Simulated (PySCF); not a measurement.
## A series of derivatives of C=C(C#N)C[SiH3]

Parent skeleton `[CH2:1]=[C:2]([C:3]#[N:4])[CH2:5][SiH3:6]`; one hydrogen on atom 6 is replaced by X. Hydrogens on one atom are averaged.

PySCF 2.14.0 with density-fitted response routines calculation with GIAO PBE0/pcSseg-1 shieldings and coordinates at the GFN2-xTB level; relativity neglected, gas phase, one conformer, fast rotation and ring inversion assumed for equivalent nuclei.

Chemical shifts δ = σref − σ; 13C (186.93 ppm), 29Si (349.16 ppm), 1H (31.72 ppm) against TMS; 15N (267.73 ppm) vs NH3, all at this level.

Parent (X = H): C1 136.0, C2 129.1, C3 123.7, N4 317.1, C5 22.0, Si6 -64.9, H(C1) 6.00, H(C5) 1.97, H(Si6) 4.00 ppm. Effects are Δδ = δ(X) − δ(H), positive for deshielding.

Q: Give Δδ (ppm) for X = CH2OCH3, COOH, COOCH3, vinyl, C2H5, NHCHO, COCH3, F, Cl.

A: 
```tsv
X	SMILES	C1	C2	C3	N4	C5	Si6	H(C1)	H(C5)	H(Si6)
CH2OCH3	C=C(C#N)C[SiH2]COC	+0.9	+0.1	+2.3	-6.0	-0.8	+29.3	+0.03	+0.11	+0.16
COOH	C=C(C#N)C[SiH2]C(=O)O	+6.2	-5.5	+0.3	-1.9	+0.3	+5.8	+0.33	+0.16	+0.58
COOCH3	C=C(C#N)C[SiH2]C(=O)OC	+1.1	-2.4	-0.1	+0.9	+1.6	+10.5	+0.04	+0.27	+0.46
vinyl	C=C[SiH2]CC(=C)C#N	-0.1	-1.1	+0.3	-0.8	+4.1	+19.3	-0.01	+0.02	+0.50
C2H5	C=C(C#N)C[SiH2]CC	-0.1	+0.4	+1.8	-1.1	+2.8	+39.0	-0.01	-0.09	+0.09
NHCHO	C=C(C#N)C[SiH2]NC=O	-2.8	+1.5	-0.5	+2.7	+2.8	+19.2	-0.09	-0.02	+1.03
COCH3	C=C(C#N)C[SiH2]C(C)=O	+5.6	-5.3	+0.3	-2.2	-0.7	-1.3	+0.20	+0.10	+0.45
F	C=C(C#N)C[SiH2]F	+2.7	-6.2	-0.3	+2.1	+6.9	+71.2	+0.09	+0.39	+1.22
Cl	C=C(C#N)C[SiH2]Cl	+3.8	-5.5	-0.1	-0.7	+8.0	+46.1	+0.14	+0.05	+1.15
```

Q: Which position responds most, and to which substituents?

A: Si6: from -1.3 ppm with COCH3 to +71.2 ppm with F.

Experimental scales use liquid or dissolved standards, which lie at an offset from isolated NH3 (liquid NH3: subtract about 20 ppm). Unscaled 15N shifts of sp2 nitrogen come out 20 to 40 ppm too high even then.

Time and hardware: 10 timed runs behind this (PBE0/pcSseg-1 NMR shielding; inputs of 13 to 20 atoms) took 18 to 45 s of wall time each (median 33 s), on one thread of Arm Neoverse V1 or Arm Neoverse V2. The hosts were shared with other jobs, which can slow a run.
